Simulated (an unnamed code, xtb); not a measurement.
# Ranking isomers of C2H8N2Si2

3 gas-phase structures of C2H8N2Si2, from a drawn sample of its isomers (lower ones may exist). Each was relaxed with GFN2-xTB; where two conformers were screened, the lower at r2SCAN-D4/def2-SVP is listed:

A. `C=CN1[SiH2]N[SiH2]1`, a singlet
B. `C=N[Si@@H]1C[SiH2]N1`, a singlet
C. `CN([SiH3])[SiH2]C#N`, a singlet

Task: Make a reasoned guess at their ranking by r2SCAN-D4/def2-SVP single-point energy.

Result: Calculated order at r2SCAN-D4/def2-SVP: A (0.0), B (27.2), C (96.7) kJ/mol.

Energies above the lowest of each column, in kJ/mol; the last columns are at PBE0-D3(BJ)/def2-SVP geometries:

```json
{"structure": "A", "GFN2-xTB": "0.0", "HF/STO-3G": "46.0", "r2SCAN-D4/def2-SVP": "0.0", "PBE0-D3(BJ)/def2-SVP": "0.0", "CCSD(T)/def2-SVP + ΔMP2/def2-TZVPP": "0.0"}
{"structure": "B", "GFN2-xTB": "149.7", "HF/STO-3G": "51.4", "r2SCAN-D4/def2-SVP": "27.2", "PBE0-D3(BJ)/def2-SVP": "24.0", "CCSD(T)/def2-SVP + ΔMP2/def2-TZVPP": "22.4"}
{"structure": "C", "GFN2-xTB": "145.4", "HF/STO-3G": "0.0", "r2SCAN-D4/def2-SVP": "96.7", "PBE0-D3(BJ)/def2-SVP": "108.5", "CCSD(T)/def2-SVP + ΔMP2/def2-TZVPP": "84.0"}
```

CCSD(T)/def2-SVP + ΔMP2/def2-TZVPP puts A lowest; HF/STO-3G picks C. Flexible structures stand in one conformer each, not always the lowest. The ΔMP2 step shifts differences by up to 33.5 kJ/mol, which makes them less sure. ΔMP2 is the change of the MP2 energy from the smaller to the larger basis.

Programs: unnamed code, xtb 6.7.1.

Wall times with 14 atoms in the input: unnamed code (15 runs), 0.16 to 34 s each. They ran on 4 threads of Arm Neoverse V1. Each time covers all that its run computed. The hosts were shared, and the unnamed code was a development build.
